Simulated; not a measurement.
Reactions of H₆SSiSn, SMILES `[SiH3][S][SnH3]`.

Gas-phase electronic energies from the program, PBE0-D4/def2-TZVP geometries. CCSD(T)/CBS is the MP2 limit (def2-TZVPP, def2-QZVPP) plus CCSD(T) − MP2 in def2-TZVPP, frozen cores. This one scheme is used for every species. Double bonds are as drawn, so ΔE can hold a change between cis and trans. Functionals use def2-TZVPP. B3LYP here is the variant with VWN-RPA as its local correlation; programs differ in this. Elements past krypton have def2 core potentials. For Se, Sn outer-core shells are correlated without core-valence functions, which leaves a few kJ/mol of doubt a bond. Scalar relativity is left out up to krypton. Each species was taken in one conformer, which may not be the lowest.

```tsv
reaction	B3LYP-D4 (kcal/mol)	B2PLYP (kcal/mol)	HF/CBS(def2) (kcal/mol)
`[SiH3][S][SnH3]` + `OC[SiH2]O` → `OC[SiH2]O[SiH3]` + `[SH][SnH3]`	-12.1	-12.0	-17.5
`[SiH3][S][SnH3]` + `[AlH2][Cl]` → `[SiH3][AlH][Cl]` + `[SH][SnH3]`	12.8	13.0	14.2
`[SiH3][S][SnH3]` + `C[SeH]` → `C[Se][SnH3]` + `[SiH3]S`	-1.8	-1.8	-1.9
`[SiH3][S][SnH3]` + `CBF` → `C[B](F)[SnH3]` + `[SiH3]S`	19.5	19.6	22.6
`[SiH3][S][SnH3]` + `CC1(Cl)C=C1` → `[SiH3]C1(Cl)C=C1` + `C[S][SnH3]`	22.1	22.8	24.3
`[SiH3][S][SnH3]` + `CC(=N)Cl` → `C/C(Cl)=N\[SiH3]` + `[SH][SnH3]`	6.2	6.5	5.2
`[SiH3][S][SnH3]` + `CC(=N)O` → `N=C(O)[CH2][SnH3]` + `[SiH3]S`	20.1	19.9	22.2
`[SiH3][S][SnH3]` + `CO[SiH](O)F` → `CO[SiH](F)O[SiH3]` + `[SH][SnH3]`	-10.7	-10.9	-15.9
`[SiH3][S][SnH3]` + `C=[CH][AlH2]` → `[AlH2]/[CH]=[CH]/[SnH3]` + `[SiH3]S`	21.5	20.9	23.2
`[SiH3][S][SnH3]` + `C=CF` → `C=C(F)[SiH3]` + `[SH][SnH3]`	15.9	15.9	16.3
```

(1) Give the CCSD(T)/CBS values in the same order. (Estimate.)

Largest T1 diagnostic: 0.014, for `C[B](F)[SnH3]`.

Results:

(1) The program gave: -10.6, 13.9, -1.7, 20.1, 23.5, 8.4, 20.0, -9.3, 21.6, 17.1 kcal/mol.

Wall-clock times of runs on species here (4 to 13 atoms): PBE0-D4/def2-TZVPP single point (24 runs), 0.5 to 8 s each on 2 to 4 threads, plus one NVIDIA H100 GPU for one of the runs; PBE0-D4/def2-TZVP vibrational analysis (19 runs), 2.9 s to 4 min each on 2 to 4 threads. They ran on various AMD EPYC, Arm Neoverse and Intel Xeon processors (where recorded). Some hosts and some GPUs were shared, so the times are rough. The program was a development build.
